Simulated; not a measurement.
Reactions of CH$_{4}$ClFGe, SMILES `[F][GeH2][CH2]Cl`.

Gas-phase electronic energies from the program, PBE0-D4/def2-TZVP geometries. CCSD(T)/CBS adds triple-zeta CCSD(T) − MP2 to the extrapolated MP2 energy (def2 sets, frozen cores). This one scheme is used for every species, atoms too. Functionals use def2-TZVPP. No spin–orbit coupling; open shells (•) take unrestricted orbitals. Spin–orbit coupling would lower the free atoms: a little for C, Cl, F; clearly for Ge. Bonds to Ge, Se are less sure, by a few kJ/mol each and by 10 to 20 or more in all where they break to atoms, as the def2 sets lack core-valence functions. Scalar relativity is left out up to krypton. Each species was taken in one conformer, which may not be the lowest.

```csv
reaction,CCSD(T)/CBS(def2) (eV)
`[F][GeH2][CH2]Cl` + `OC(F)(F)F` → `[F][GeH2][O]C(F)(F)F` + `CCl`,-0.60
`[F][GeH2][CH2]Cl` → `FCCl` + `[GeH2]`,3.01
`[F][GeH2][CH2]Cl` + H₂Se → `Cl[CH2][GeH2][SeH]` + H–F,-0.09
`[F][GeH2][CH2]Cl` + H₂ → `Cl[CH2][GeH3]` + H–F,?
`[F][GeH2][CH2]Cl` + H₂ → `[CH3][GeH2][F]` + HCl,-1.07
`[F][GeH2][CH2]Cl` + NH₃ → `[NH2][GeH2][CH2]Cl` + H–F,0.50
`[F][GeH2][CH2]Cl` + `CCCC` → `CCCCCCl` + `[F][GeH3]`,?
`[F][GeH2][CH2]Cl` + `N=C[SiH3]` → `[F][GeH2]/[N]=C/[SiH3]` + `CCl`,-0.35
`[F][GeH2][CH2]Cl` → C• + Cl• + F• + Ge• + 4 H•,26.69
`[F][GeH2][CH2]Cl` + `BO` → `B[O][GeH2][F]` + `CCl`,?
```

**Question.** Fill in the missing values. (An estimate is asked.)

**Answer.** The program gave: `[F][GeH2][CH2]Cl` + H₂ → `Cl[CH2][GeH3]` + H–F: +0.34 eV; `[F][GeH2][CH2]Cl` + `CCCC` → `CCCCCCl` + `[F][GeH3]`: +0.14 eV; `[F][GeH2][CH2]Cl` + `BO` → `B[O][GeH2][F]` + `CCl`: -0.56 eV.

Largest T1 diagnostic: 0.014, for `BO`.

Wall times of runs on species here (2 to 17 atoms): PBE0-D4/def2-TZVPP single point (22 runs), 0.05 to 9 s each on 2 to 4 threads, plus one NVIDIA H100 GPU for one of the runs; PBE0-D4/def2-TZVP vibrational analysis (16 runs), 0.15 s to 3.1 min each on 2 to 4 threads. They ran on various AMD EPYC and Arm Neoverse processors (where recorded). Some hosts and some GPUs were shared with other jobs. The program was a development build.
